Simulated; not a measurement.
A set of 12 reactions (ligand exchange), with CCSD(T)/CBS values in kJ/mol:

```csv
reaction,ΔE
`[SiH3][Se][GaH][Cl]` + `N=C=O` → `O=C=[N][GaH][Cl]` + `[SiH3][SeH]`,30.0
`[AlH2][CH2][CH2][GeH3]` + `C[Si](O)(F)Cl` → `C[Si](F)(Cl)[O][AlH2]` + `C[CH2][GeH3]`,-182.0
`CC[CH](F)[AlH2]` + `C[NH][AlH2]` → `C[N]([AlH2])[AlH2]` + `CCCF`,-119.6
`N[SiH2]I` + H–F → `F[SiH2]I` + NH₃,-70.9
`B[O][AlH][BH2]` + `O[SiH3]` → `[BH2][AlH][O][SiH3]` + `BO`,-24.4
`CBC(C)=S` + `BS` → `BSBC` + `CC=S`,-40.3
`C[SiH](O)CF` + `N[SiH](O)F` → `C[Si@H](O)N[Si@@H](O)F` + `CF`,-97.8
`Cl[SiH2]C[SiH2]Cl` + `[SiH3]S` → `[SiH3]S[SiH2]Cl` + `C[SiH2]Cl`,-61.1
`FB(F)S` + CH₃NH₂ → `CNB(F)S` + H–F,17.9
`N/[C]([AlH2])=C\C=O` + `N[SiH2][SiH3]` → `[AlH2][NH][SiH2][SiH3]` + `N/C=C/C=O`,-120.3
`C[SiH](O)CF` + NH₃ → `C[SiH](N)O` + `CF`,-79.7
`[OH][AlH][SiH2]O` + PH₃ → `[OH][AlH][SiH2]P` + H₂O,40.8
```

Gas-phase electronic energies from the program, PBE0-D4/def2-TZVP geometries. CCSD(T)/CBS is the MP2 limit (def2-TZVPP, def2-QZVPP) plus CCSD(T) − MP2 in def2-TZVPP, frozen cores. This one scheme is used for every species. Double bonds are as drawn, so ΔE can hold a change between cis and trans. DFT in def2-TZVPP. B3LYP here is the variant with VWN-RPA as its local correlation; programs differ in this. def2 core potentials past Kr. For Ga, Ge, I, Se outer-core shells are correlated without core-valence functions, which leaves a few kJ/mol of doubt a bond. Scalar relativity is left out up to krypton. Each species was taken in one conformer, which may not be the lowest. Close contacts that the SMILES don't draw, and that count in the energies: S···B 2.24 Å in `CBC(C)=S`.

Task: Give the mean, mean absolute and largest difference (level minus CCSD(T)/CBS, kJ/mol) for: PBE-D4, B3LYP-D4, ωB97X-V, ωB97M-V, B2PLYP, PBE, r2SCAN, HF/def2-TZVPP, MP2/def2-TZVPP, SCS-MP2/def2-TZVPP, CCSD/def2-TZVPP, MP2/def2-QZVPP, HF/CBS(def2), CCSD/CBS(def2). (An estimate is asked.)

Result: the program gave:
```csv
level,mean,mean absolute,largest
PBE-D4,6.1,8.5,20.3
B3LYP-D4,1.5,2.7,6.4
ωB97X-V,1.5,3.2,7.3
ωB97M-V,2.2,3.0,7.1
B2PLYP,0.5,4.0,10.6
PBE,6.7,8.1,17.7
r2SCAN,2.2,4.0,13.8
HF/def2-TZVPP,-4.4,13.3,26.8
MP2/def2-TZVPP,-1.7,3.0,-7.7
SCS-MP2/def2-TZVPP,-2.0,4.9,10.9
CCSD/def2-TZVPP,-0.7,4.1,-9.3
MP2/def2-QZVPP,-1.9,2.7,-6.2
HF/CBS(def2),-5.1,14.3,28.1
CCSD/CBS(def2),-0.6,2.1,-5.2
```

The largest T1 diagnostic in the set is 0.018, for `N=C=O` (customary mark 0.02).

CCSD(T)/CBS is a level of theory with its own doubt, and the functionals carry their triple-zeta basis error, so these figures describe this set and don't rank the functionals.

Wall-clock times of runs on species here (2 to 15 atoms): PBE-D4/def2-TZVPP single point (44 runs), 0.2 to 7 s each on 2 to 4 threads, plus one NVIDIA H100 GPU for one of the runs; wB97X-V/def2-TZVPP single point (44 runs), 0.4 to 22 s each on 2 to 4 threads, plus one NVIDIA H100 GPU for one of the runs; MP2/def2-QZVPP single point (32 runs), 4.3 to 37 s each on 2 to 4 threads, plus one NVIDIA H100 GPU for 3 of the runs; PBE0-D4/def2-TZVP vibrational analysis (34 runs), 0.8 s to 3.5 min each on 2 to 4 threads, plus one NVIDIA H100 GPU for 2 of the runs. They ran on various AMD EPYC, Arm Neoverse and Intel Xeon processors (where recorded). Some hosts and some GPUs were shared, and the program was a development build.
